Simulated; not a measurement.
Program: an electronic-structure code.

The input (input.yaml):

```yaml
crystal:
  lattice:
    - [5.105311, 0.0, 0.0]
    - [2.552655, 4.421329, 0.0]
    - [0.0, 0.0, 16.168469]
  atoms:
    - { symbol: Cu, position: [0.1666667, 0.1666667, 0.0618488] }
    - { symbol: Cu, position: [0.6666667, 0.1666667, 0.0618488] }
    - { symbol: Cu, position: [0.1666667, 0.6666667, 0.0618488] }
    - { symbol: Cu, position: [0.6666667, 0.6666667, 0.0618488] }
    - { symbol: Cu, position: [-0.16585235, 0.33438631, 0.1914115] }
    - { symbol: Cu, position: [0.331808, 0.33440891, 0.19140546] }
    - { symbol: Cu, position: [-0.16580709, 0.83200223, 0.19139445] }
    - { symbol: Cu, position: [0.33337838, 0.83353022, 0.18824807] }
    - { symbol: Cu, position: [-0.00347919, 0.00218963, 0.31808052] }
    - { symbol: Cu, position: [0.50195045, 0.00226623, 0.31800532] }
    - { symbol: Cu, position: [8.015e-05, 0.50033812, 0.32565786] }
    - { symbol: Cu, position: [0.50181127, 0.49696263, 0.31815042] }
    - { symbol: Cu, position: [0.33347249, 0.83457679, 0.43348511] }
basis:
  ecutwfc: 420.0
kpoints:
  mp_grid: { grid: [4, 4, 1] }
hamiltonian:
  xc: pbe
  pseudopotentials: { kind: paw, paw: { folder: soft_1 } }
scf:
  occupations: { method: gaussian, width: 0.15 }
  lower_state_search: "off"
  max_iter: 82
neb:
  images: 5
  f_tol: 0.05
  initial_path: linear
  max_iterations: 8
  constraints: [{ sites: [0, 1, 2, 3] }]
  final_atoms:
    - { symbol: Cu, position_ang: [0.1666667, 0.1666667, 0.0618488] }
    - { symbol: Cu, position_ang: [0.6666667, 0.1666667, 0.0618488] }
    - { symbol: Cu, position_ang: [0.1666667, 0.6666667, 0.0618488] }
    - { symbol: Cu, position_ang: [0.6666667, 0.6666667, 0.0618488] }
    - { symbol: Cu, position_ang: [-0.16662167, 0.33353022, 0.18824807] }
    - { symbol: Cu, position_ang: [0.33419286, 0.33200223, 0.19139445] }
    - { symbol: Cu, position_ang: [-0.16819205, 0.83440891, 0.19140546] }
    - { symbol: Cu, position_ang: [0.3341476, 0.83438631, 0.1914115] }
    - { symbol: Cu, position_ang: [0.00181122, -0.00303737, 0.31815042] }
    - { symbol: Cu, position_ang: [0.5000801, 0.00033812, 0.32565786] }
    - { symbol: Cu, position_ang: [0.0019504, 0.50226623, 0.31800532] }
    - { symbol: Cu, position_ang: [0.49652076, 0.50218963, 0.31808052] }
    - { symbol: Cu, position_ang: [0.83347244, 0.33457679, 0.43348511] }
  order_check: true
```

Launched with:

```bash
$ dft run input.yaml --threads 4 --pin off --max-ram 10240MiB --backend cpu --events-out ev --progress --plain --runs-dir out
```

Q: Does this input run?

A: The input was rejected before any iteration.

```
Error: 13 input errors — fix all and re-run
  1. invalid value for `neb.final_atoms`: atom 0 takes position alone, and under basis.gaussian position_ang alone
  2. invalid value for `neb.final_atoms`: atom 1 takes position alone, and under basis.gaussian position_ang alone
  3. invalid value for `neb.final_atoms`: atom 2 takes position alone, and under basis.gaussian position_ang alone
  4. invalid value for `neb.final_atoms`: atom 3 takes position alone, and under basis.gaussian position_ang alone
  5. invalid value for `neb.final_atoms`: atom 4 takes position alone, and under basis.gaussian position_ang alone
  6. invalid value for `neb.final_atoms`: atom 5 takes position alone, and under basis.gaussian position_ang alone
  7. invalid value for `neb.final_atoms`: atom 6 takes position alone, and under basis.gaussian position_ang alone
  8. invalid value for `neb.final_atoms`: atom 7 takes position alone, and under basis.gaussian position_ang alone
  9. invalid value for `neb.final_atoms`: atom 8 takes position alone, and under basis.gaussian position_ang alone
 10. invalid value for `neb.final_atoms`: atom 9 takes position alone, and under basis.gaussian position_ang alone
 11. invalid value for `neb.final_atoms`: atom 10 takes position alone, and under basis.gaussian position_ang alone
 12. invalid value for `neb.final_atoms`: atom 11 takes position alone, and under basis.gaussian position_ang alone
 13. invalid value for `neb.final_atoms`: atom 12 takes position alone, and under basis.gaussian position_ang alone
```

Timing: a run of the PBE path search behind this (13 atoms in its input) lasted 0.05 s of wall time on 4 threads of Intel Xeon Platinum 8259CL (Skylake/Cascade Lake). The host was shared with other jobs. The program was a development build.
